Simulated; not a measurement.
Reactions of AsBH$_{5}$N (`B[AsH]N`).

Program: an electronic-structure code. Geometries: PBE0-D4/def2-TZVP. ΔE: electronic, gas phase. CBS: MP2 limit from def2 TZ/QZ plus the TZ coupled-cluster correction, frozen cores. This one scheme is used for every species. DFT in def2-TZVPP. For As outer-core shells are correlated without core-valence functions, which leaves a few kJ/mol of doubt a bond. Scalar relativity is left out up to krypton. Each species was taken in one conformer, which may not be the lowest.

```tsv
reaction	ωB97M-V (kJ/mol)	HF/CBS(def2) (kJ/mol)	CCSD/CBS(def2) (kJ/mol)	ωB97X-V (kJ/mol)	CCSD(T)/CBS(def2) (kJ/mol)
`B[AsH]N` + `C[SiH3]` → `B[AsH]C[SiH3]` + NH₃	-17	-4	-21	-14	-23
`B[AsH]N` + H₂S → `N[AsH]S` + BH₃	-11	-22	-6	-10	-5
`B[AsH]N` + `CCC` → `BC` + `CC[AsH]N`	-12	-11	-7	-9	-6
`B[AsH]N` + `OCC#CF` → `N[AsH]O` + `BCC#CF`	-94	-96	-89	-91	-87
```

Largest T1 diagnostic: 0.014, for `B[AsH]N`.

Wall-clock times of runs on species here: PBE0-D4/def2-TZVP vibrational analysis (11 runs), 2.9 s to 1.9 min each. They ran on 2 to 4 threads of various AMD EPYC and Arm Neoverse processors (where recorded). Some shared hosts; development build.
